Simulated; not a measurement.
Values are calculated unless marked as measured or tabulated.
Initial-state core-level shifts of the fermium ion Fm3+ when its valence configuration changes from [Rn] 5f11. Level of theory: scalar-relativistic Kohn-Sham, BLYP, spin-unpolarised, spherical densities, finite nucleus; Fermi nuclear charge, rms radius 5.89 fm (estimated from 0.836 A^(1/3) + 0.57 fm) (a radial shooting solver on a logarithmic mesh with Libxc functionals). Shifts are changes of the shell-averaged eigenvalues in eV (positive: less bound); the change of the density at the nucleus, which sets a Mossbauer isomer shift, is in e/bohr^3, on a base of 1.369e+07.

| valence | 2s | 2p | 4d | 5d | density at nucleus |
|---|---|---|---|---|---|
| 5f10.5 6d0.5 | -3.066 | -3.059 | -3.213 | -2.943 | +90 |
| 5f10 6d1 | -6.214 | -6.201 | -6.514 | -5.937 | +184 |
| 5f10 7s1 | -8.258 | -8.246 | -8.507 | -7.940 | +782 |
| 5f10.5 7p0.5 | -4.851 | -4.844 | -4.973 | -4.710 | +97 |
| 5f9 6d1 7p1 | -16.477 | -16.448 | -17.039 | -15.726 | +409 |
| 5f10 7p1 | -9.866 | -9.852 | -10.112 | -9.538 | +205 |
| 5f10.5 7s0.5 | -4.042 | -4.036 | -4.166 | -3.905 | +372 |

Run times: 8 timed runs behind this needed 0.17 to 0.18 s of wall time each (median 0.17 s), on one thread (processor not recorded).
